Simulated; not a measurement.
Gas-phase electronic energies from the program, PBE0-D4/def2-TZVP geometries. CBS: MP2 limit from def2 TZ/QZ plus the TZ coupled-cluster correction, frozen cores. This one scheme is used for every species. DFT in def2-TZVPP. HSE06 is defined as in plane-wave codes. def2 core potentials past Kr. For Ge, I outer-core shells are correlated without core-valence functions, which leaves a few kJ/mol of doubt a bond. Scalar relativity is left out up to krypton.

`[I][Al]1[CH2][GeH2]1` + H–F → `[F][Al]1[CH2][GeH2]1` + HI  (ligand exchange at the Al–I bond)

`[I][Al]1[CH2][GeH2]1`:

Z-matrix (Å, degrees):
```
C
Al 1 1.926
Ge 1 2.062 2 72.5
H 1 1.092 2 121.1 3 -107.9
H 1 1.092 2 121.0 3 107.6
I 2 2.461 1 143.2 3 179.7
H 3 1.538 1 113.2 2 -117.1
H 3 1.538 1 113.1 2 117.3
```

H–F:

Z-matrix (Å, degrees):
```
F
H 1 0.920
```

`[F][Al]1[CH2][GeH2]1`:

Z-matrix (Å, degrees):
```
C
Al 1 1.915
Ge 1 2.079 2 72.0
H 1 1.092 2 121.8 3 107.0
H 1 1.092 2 121.4 3 -106.8
F 2 1.643 1 143.7 3 -179.8
H 3 1.539 1 113.0 2 -117.9
H 3 1.539 1 112.9 2 117.7
```

HI:

Z-matrix (Å, degrees):
```
I
H 1 1.610
```

(1) Is it downhill or uphill in electronic energy at CCSD(T)/CBS, and by how much? (An estimate is asked.)

(2) What do these levels give: B97M-V, HSE06-D4, PBE, PBE0, CCSD(T)/def2-SVP, MP2/def2-TZVPP? (Estimate.)

Largest T1 diagnostic among the species: 0.013.

Results:

(1) The calculation gave: Downhill: ΔE = -3.6 kcal/mol.

(2) The calculation gave: B97M-V -8.4, HSE06-D4 -2.5, PBE -4.9, PBE0 -3.6, CCSD(T)/def2-SVP -8.0, MP2/def2-TZVPP -3.0 kcal/mol.

From r2SCAN to r2SCAN0 (25 % exact exchange), in def2-TZVPP and without D4, ΔE moves by +1.3 kcal/mol. At CCSD(T), def2-SVP lies −4.5 kcal/mol from the extrapolated value and def2-TZVPP −1.5 kcal/mol. Leaving LDA and LC-ωPBE aside and taking each functional with its dispersion term where it has one, the values, not all of them listed here, spread over 5.9 kcal/mol, from CAM-B3LYP-D4 to HSE06-D4.

Wall times of runs on species here (2 to 8 atoms): PBE0-D4/def2-TZVPP single point (4 runs), 0.15 to 3.8 s each; CCSD(T)/def2-SVP single point (4 runs), 0.15 to 8.5 s each; B3LYP-D4/def2-TZVPP single point (4 runs), 0.25 to 6 s each; B97M-V/def2-TZVPP single point (4 runs), 0.45 to 11 s each; PBE0-D4/def2-TZVP relaxation (4 runs), 0.76 to 53 s each; PBE0-D4/def2-TZVP vibrational analysis (4 runs), 1.2 s to 2.5 min each. They ran on 2 to 4 threads of Intel Xeon Platinum 8581C (where recorded). Some hosts were shared, and the program was a development build.
